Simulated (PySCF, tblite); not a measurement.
Isomers of C7H13OP, one GFN2-xTB conformer each. Single-point energies are computed at PBE0/pcSseg-1 (PySCF, gas phase, no added dispersion term), electronic only.

Task: Rank them by PBE0/pcSseg-1 energy, lowest first (kcal/mol).
A. `[CH2:1]=[CH:2][P@@H:3](=[O:4])[CH:5]1[CH2:6][CH2:7][CH2:8][CH2:9]1` with C1–C2–P3–O4 -2°, C2–P3–C5–C6 -167°, P3–C5–C6–C7 -77°, C5–C6–C7–C8 -40°, C6–C7–C8–C9 25°, C7–C8–C9–C5 1°
B. `[CH2:1]=[C:2]([CH3:3])[P@@:4]1(=[O:5])[CH2:6][C@@H:7]1[CH2:8][CH3:9]` with C1–C2–P4–O5 -177°, C6–C7–C8–C9 73°
C. `[CH3:1][CH2:2][P@@:3]1(=[O:4])[CH2:5][CH:6]=[C:7]([CH3:8])[CH2:9]1` with C1–C2–P3–O4 179°, C2–P3–C5–C6 90°, P3–C5–C6–C7 15°, C6–C7–C9–P3 -15°, C2–P3–C9–C7 -90°
D. `[CH3:1][CH2:2][C:3]1=[C:4]([O:5][CH3:6])[CH2:7][PH:8][CH2:9]1` with C1–C2–C3–C4 107°, C3–C4–O5–C6 171°, C3–C4–C7–P8 -16°, C4–C7–P8–C9 21°, C7–P8–C9–C3 -22°, C2–C3–C9–P8 -166°
E. `[CH3:1][CH2:2][C:3]1=[CH:4][CH2:5][CH2:6][P@:7]1([CH3:8])=[O:9]` with C1–C2–C3–C4 -134°, C3–C4–C5–C6 18°, C4–C5–C6–P7 -26°, C5–C6–P7–C8 -87°, C2–C3–P7–C6 164°
F. `[O:1]=[P@:2]12[CH2:3][CH2:4][CH2:5][C@H:6]1[CH2:7][CH2:8][CH2:9]2` with O1–P2–C3–C4 -143°, P2–C3–C4–C5 39°, C3–C4–C5–C6 -49°, C4–C5–C6–C7 -80°

Result: F (0.0), C (12.4), E (13.3), A (32.8), D (44.5), B (51.3).

As drawn, the highest has a three-membered ring and a C=C bond outside aromatic rings, which the lowest lacks. Neighbours under 2.5 kcal/mol apart (CC[P@@]1(=O)CC=C(C)C1 and CCC1=CCC[P@]1(C)=O) can change places with a better method, another conformer or zero-point energy. GFN2-xTB itself gives, in the same order: 0.0, 22.0, 23.0, 30.8, 61.3, 64.5. Both levels put the same isomer lowest; measured from each level's own lowest isomer, the values differ by up to 16.8 kcal/mol (CCC1=C(OC)CPC1: 61.3 against 44.5).

Task: Which frontier levels, dipoles and rotational constants go with these structures?

Result: 
```
                    SMILES  HOMO (eV, PBE0/pcSseg-1)  LUMO (eV)  dipole (D)       A, B, C (MHz)
     O=[P@]12CCC[C@H]1CCC2                     -7.18       1.09        4.26    1839, 1586, 1153
     CC[P@@]1(=O)CC=C(C)C1                     -7.13       0.22        4.38   1942, 1151, 979.5
        CCC1=CCC[P@]1(C)=O                     -7.25      -0.26        4.18    1773, 1350, 1003
      C=C[P@@H](=O)C1CCCC1                     -7.58      -0.55        3.68  2855, 931.1, 802.7
            CCC1=C(OC)CPC1                     -5.89       0.67        1.53   1414, 1295, 722.4
C=C(C)[P@@]1(=O)C[C@@H]1CC                     -6.69      -0.81        3.62  2777, 828.7, 720.3
```

Task: What happens when harmonic zero-point energies from GFN2-xTB frequencies are added?

Result: 
| SMILES | ZPE (kcal/mol) | electronic (kcal/mol) | with ZPE (kcal/mol) |
| --- | --- | --- | --- |
| O=[P@]12CCC[C@H]1CCC2 | 118.7 | 0.0 | 0.0 |
| CC[P@@]1(=O)CC=C(C)C1 | 115.1 | 12.4 | 8.8 |
| CCC1=CCC[P@]1(C)=O | 115.5 | 13.3 | 10.2 |
| C=C[P@@H](=O)C1CCCC1 | 115.9 | 32.8 | 30.0 |
| CCC1=C(OC)CPC1 | 114.6 | 44.5 | 40.5 |
| C=C(C)[P@@]1(=O)C[C@@H]1CC | 114.5 | 51.3 | 47.1 |

The zero-point energies span 4.2 kcal/mol. The order is unchanged.

Wall time of the runs with 22 atoms in the input, where recorded: PBE0/pcSseg-1 NMR shielding in PySCF (6 runs), 60 s to 3.3 min each. They ran on one thread of Arm Neoverse N1 or Arm Neoverse V1 (where recorded). Some hosts were shared with other jobs.
